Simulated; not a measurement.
```yaml
crystal:
  periodic: [false, false, false]
  atoms:
    - {symbol: Li, position_ang: [1.316914, -2.528090, 0.365123]}
    - {symbol: Li, position_ang: [-1.345903, 0.846777, 1.257249]}
    - {symbol: Li, position_ang: [0.627277, -0.030317, -0.949546]}
    - {symbol: Br, position_ang: [-2.643785, 2.341048, -0.131724]}
    - {symbol: Br, position_ang: [0.301311, 2.270071, -0.041442]}
    - {symbol: Br, position_ang: [2.552049, -1.430321, -1.263319]}
    - {symbol: Br, position_ang: [-0.807863, -1.469177, 0.763658]}
basis:
  gaussian: {orbitals: def2-TZVP, initial_orbitals: start.molden}
magnetization: {spin_polarized: true, initial_magnetization: 1}
hamiltonian: {xc: {name: CAM-B3LYP}, dispersion: d4}
scf: {omitted_lower_state_checks: [starts]}
output: {orbitals: {seedname: orbitals}}
```

The file start.molden holds the orbitals of an earlier run on this structure, at another level or in another basis.

```sh
$ dft run in.yaml --threads 4 --pin off --events-out ev --progress --plain --max-ram 4787MiB
```

(1) Does this run fit into the memory that it is given?

Answers

(1) No. It has 234 basis functions, and the program plans for 6 GiB where 5 GiB are given.

Timing: the CAM-B3LYP-D4/def2-TZVP single point behind this (7 atoms in its input) lasted 1.7 s of wall time on 4 threads of Arm Neoverse V1. The host was shared with other jobs. The program was a development build.
